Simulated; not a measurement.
Results of a calculation; reference values are marked as such.
The table gives one normalised radial function P(r) = r R(r) of Pa81+ in [Ne] (r in bohr). Level of theory: non-relativistic Kohn-Sham, PBE, spin-polarised, spherical densities, point nucleus; relativity is left out, which matters for an element this heavy (a radial shooting solver on a logarithmic mesh with Libxc functionals).

r,P
0.0008095,0.4416
0.0009808,0.5267
0.001188,0.6259
0.00144,0.7407
0.001745,0.8720
0.002114,1.0201
0.002562,1.1839
0.003104,1.3607
0.003761,1.5448
0.004557,1.7269
0.005521,1.8928
0.00669,2.0221
0.008106,2.0875
0.009822,2.0550
0.01181,1.8962
0.01431,1.5599
0.01733,1.0189
0.021,0.2636
0.02545,-0.6796
0.03083,-1.7329
0.03736,-2.7620
0.04527,-3.5894
0.05485,-4.0355
0.06646,-3.9828
0.08053,-3.4405
0.09758,-2.5675
0.1182,-1.6210
0.1433,-0.8414
0.1736,-0.3460
0.2103,-0.1077

Which n and l does it have? It may be an empty orbital.

Answer. n = 2, l = 0: the number of nodes gives n - l - 1 = 1, the rise at small r (about r^(l+1)) gives l, and the extent must fit the shell. The curve is that of 2s. 2s: eigenvalue -24476 eV, 1 radial node at r = 0.0222 bohr, <r> = 0.0685 bohr, 90 % of the charge inside 0.104 bohr.

The calculation behind this needed 0.07 s on one thread (processor not recorded).
